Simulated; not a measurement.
## Worked example: BBrF2 + C2H5Mg → BF2 + C2H5BrMg

Species: BBrF2 `FB(F)Br`, singlet; C2H5Mg `C[CH2][Mg]`, doublet; BF2 `F[B]F`, doublet; C2H5BrMg `C[CH2][Mg][Br]`, singlet. A radical takes Br: the energy is the difference in strength between the B–Br bond broken and the Mg–Br bond made.

Shapes, held fixed at every level: PBE0-D4/def2-TZVP. Programs: an electronic-structure code. The zero-point and thermal change to 298 K, harmonic and unscaled (PBE0-D4/def2-TZVP), is -1.0 kJ/mol.

At CCSD(T)/def2-TZVPP; 1 Eh = 2625.50 kJ/mol:

```
 species   energy (Eh)
   BBrF2  -2797.137381
  C2H5Mg   -278.841500
     BF2   -224.306019
C2H5BrMg  -2851.664364
```

Question: Work out ΔH(298 K) of the reaction at this level.

Answer: 
1. Products less reactants: (-224.306019) + (-2851.664364) − [(-2797.137381) + (-278.841500)] = 0.008498 Eh = +22.3 kJ/mol.
2. With the thermal change: +22.3 + (-1.0) = +21.3 kJ/mol.

Other levels give -11.1 (HF/def2-TZVPP) to +23.8 kJ/mol (B3LYP-D4/def2-TZVPP). No measured value is set beside it here. Open shells run unrestricted. Relativity is left out for Br. Outer-core shells of Br, Mg are correlated in most correlated rows, in sets that cover them unevenly.

Timing: 28 timed runs behind this (inputs of 3 to 9 atoms) took 1.3 s to 1.7 min of wall time each (median 4 s), on 2 to 4 threads of Arm Neoverse N1 or Intel Xeon Platinum 8175M (where recorded). Some hosts were shared with other jobs. The program was a development build.
